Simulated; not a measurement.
Reactions of FGaH$_{2}$S (`[F][GaH][SH]`).

Gas-phase electronic energies from the program, PBE0-D4/def2-TZVP geometries. CCSD(T)/CBS is the MP2 limit (def2-TZVPP, def2-QZVPP) plus CCSD(T) − MP2 in def2-TZVPP, frozen cores. This one scheme is used for every species. DFT in def2-TZVPP. Elements past krypton have def2 core potentials. For Ga, Ge, Sn outer-core shells are correlated without core-valence functions, which leaves a few kJ/mol of doubt a bond. Scalar relativity is left out up to krypton. Each species was taken in one conformer, which may not be the lowest.

```
                                                                 reaction  ωB97X-V (kJ/mol)  HF/CBS(def2) (kJ/mol)  CCSD(T)/CBS(def2) (kJ/mol)
    `[F][GaH][SH]` + `[CH3][GeH2][F]` → `[CH3][GaH][SH]` + `[F][GeH2][F]`                27                     26                          25
                   `[F][GaH][SH]` + `O[SiH3]` → `[F][GaH][O][SiH3]` + H₂S                14                      4                          15
               `[F][GaH][SH]` + `CCOB(F)F` → `[F][Ga]([F])[SH]` + `CCOBF`                64                     68                          65
                             `[F][GaH][SH]` + H₂S → `[SH][GaH][SH]` + H–F                 6                     16                          -8
`[F][GaH][SH]` + `F[CH2][SnH2][SH]` → `F[CH2][GaH][SH]` + `[F][SnH2][SH]`                21                     26                          19
                             `[F][GaH][SH]` + HCl → `[SH][GaH][Cl]` + H–F               -25                    -28                         -35
                         `[F][GaH][SH]` + `SBCl` → `[F][GaH][Cl]` + `SBS`               -18                    -23                         -15
                  `[F][GaH][SH]` + `BNB(C)N` → `B[NH][GaH][F]` + `CB(N)S`                65                     72                          63
                           `[F][GaH][SH]` + CH₃OH → `C[O][GaH][SH]` + H–F                38                     51                          26
`[F][GaH][SH]` + `[SiH3][AlH][SH]` → `[SH][GaH2]` + `[F][Al]([SiH3])[SH]`               -91                    -93                         -98
```

Largest T1 diagnostic: 0.014, for `SBS`.

Wall times of runs on species here (2 to 13 atoms): PBE0-D4/def2-TZVPP single point (28 runs), 0.15 to 4.5 s each on 2 to 4 threads; CCSD(T)/def2-QZVPP single point (9 runs), 0.75 s to 5.5 min each on 2 threads, plus one NVIDIA H100 GPU for 4 of the runs; PBE0-D4/def2-TZVP relaxation (28 runs), 0.6 to 83 s each on 2 to 4 threads, plus one NVIDIA H100 GPU for one of the runs; PBE0-D4/def2-TZVP vibrational analysis (27 runs), 1.2 s to 4.2 min each on 2 to 4 threads, plus one NVIDIA H100 GPU for one of the runs. They ran on various AMD EPYC and Arm Neoverse processors (where recorded). Some hosts and some GPUs were shared with other jobs. The program was a development build.
